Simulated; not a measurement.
Reaction (cleavage of the Si–Ge bond): `[SiH3][SiH2][GeH2][GeH2][GeH2][SiH3]` + `[CH2]1[NH][AlH]1` → `[SiH3][SiH2][N]1[CH2][AlH]1` + `[SiH3][GeH2][GeH2][GeH3]`

Isolated molecules relaxed with PBE0-D4/def2-TZVP; ΔE leaves out vibrations. CBS: MP2 limit from def2 TZ/QZ plus the TZ coupled-cluster correction, frozen cores. Functionals use def2-TZVPP. For Ge outer-core shells are correlated without core-valence functions, which leaves a few kJ/mol of doubt a bond. Scalar relativity is left out up to krypton. One conformer a species, not always the lowest.

Question: Is it downhill or uphill in electronic energy at CCSD(T)/CBS, and by how much? (An estimate is asked.)

Answer: the program gave: Downhill: ΔE = -7.5 kcal/mol.

Question: What do these levels give: r2SCAN-D4, ωB97X-V, SCS-MP2/def2-TZVPP, CCSD(T)/def2-TZVPP, MP2/def2-QZVPP, SCS-MP2/def2-QZVPP? (Best estimate.)

Answer: Computed: r2SCAN-D4 -7.6, ωB97X-V -8.3, SCS-MP2/def2-TZVPP -10.4, CCSD(T)/def2-TZVPP -8.2, MP2/def2-QZVPP -8.7, SCS-MP2/def2-QZVPP -10.3 kcal/mol.

Largest T1 diagnostic among the species: 0.015.

In def2-TZVPP, CCSD(T) changes the Hartree–Fock value by +7.1 kcal/mol (the triples alone add +0.9 kcal/mol) and MP2 changes it by +6.5 kcal/mol. From PBE to PBE0 (25 % exact exchange), in def2-TZVPP and without D4, ΔE moves by −0.9 kcal/mol.

Wall-clock times of runs on species here: PBE0-D4/def2-TZVP vibrational analysis (2 runs), 42 s to 2.6 min each. They ran on 2 to 3 threads of Arm Neoverse V2 (where recorded), plus one NVIDIA H100 GPU for one of the runs. Some shared hosts and GPUs; development build.
